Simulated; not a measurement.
Reactions of C3H5BO, SMILES `BC1OC1=C`.

Isolated molecules relaxed with PBE0-D4/def2-TZVP; ΔE leaves out vibrations. CCSD(T)/CBS adds triple-zeta CCSD(T) − MP2 to the extrapolated MP2 energy (def2 sets, frozen cores). This one scheme is used for every species, atoms too. DFT in def2-TZVPP. Open shells (•) are unrestricted, without spin–orbit coupling. Spin–orbit coupling would lower the free atoms: a little for B, C, O. For Se outer-core shells are correlated without core-valence functions, so the limit isn't a true one: a few kJ/mol of doubt a bond, and 10 to 20 or more in all where bonds break to atoms. Scalar relativity is left out up to krypton. Each species was taken in one conformer, which may not be the lowest.

```
                                             reaction  PBE-D4 (kcal/mol)  ωB97X-V (kcal/mol)  PBE0-D4 (kcal/mol)  CCSD(T)/CBS(def2) (kcal/mol)
      `BC1OC1=C` + `CC(=O)O` → `BOC(C)=O` + `C=C1CO1`              -19.1               -21.7               -20.0                         -21.9
                              `BC1OC1=C` → `OCC1=CB1`              -19.0               -22.6               -22.9                         -23.3
                   `BC1OC1=C` → B• + 3 C• + 5 H• + O•             1007.9               973.2               983.4                         966.1
      `BC1OC1=C` + `O[SiH3]` → `BO[SiH3]` + `C=C1CO1`              -27.2               -29.5               -28.1                         -29.1
                              `BC1OC1=C` → `BC1=CCO1`               -5.3                -5.9                -6.1                          -7.4
       `BC1OC1=C` + `CC[SeH]` → `B[Se]CC` + `C=C1CO1`              -20.1               -18.9               -20.0                         -20.5
                                `BC1OC1=C` → `CC#CBO`              -61.1               -63.1               -63.1                         -69.8
`BC1OC1=C` + `C=C[SiH2]N` → `BN[SiH2]C=C` + `C=C1CO1`              -28.9               -29.8               -29.4                         -30.1
                              `BC1OC1=C` → `C=C1CBO1`              -55.7               -58.4               -58.5                         -60.2
                  `BC1OC1=C` + NH₃ → `BN` + `C=C1CO1`              -30.3               -31.1               -30.7                         -30.3
```

Largest T1 diagnostic: 0.015, for `BOC(C)=O`.

Wall times of runs on species here (4 to 13 atoms): PBE-D4/def2-TZVPP single point (16 runs), 0.7 to 6 s each; PBE0-D4/def2-TZVPP single point (16 runs), 0.46 to 6.5 s each; wB97X-V/def2-TZVPP single point (16 runs), 1.8 to 18 s each; PBE0-D4/def2-TZVP relaxation (16 runs), 2.4 s to 1.9 min each; CCSD(T)/def2-TZVPP single point (16 runs), 1.6 s to 4.9 min each; PBE0-D4/def2-TZVP vibrational analysis (15 runs), 7.5 s to 5.3 min each. They ran on 2 to 4 threads of various AMD EPYC, Arm Neoverse and Intel Xeon processors (where recorded). Some hosts were shared, and the program was a development build.
